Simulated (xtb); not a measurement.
Here is a job for xtb.
```
$ xtb mol.xyz --gfn 2 --json

# file mol.xyz
4

N     -1.09019945     0.19550444     0.26322046
C      0.04813358    -0.04939770     0.01378604
O      1.14545157    -0.10550804    -0.33882666
H     -1.82101787    -0.22808056     0.78535375
```

Question: What does this run give for the total energy, HOMO-LUMO gap?

Answer: 
```json
{
 "total_energy": "-9.638723 Ha",
 "HOMO-LUMO gap": "6.52 eV"
}
```
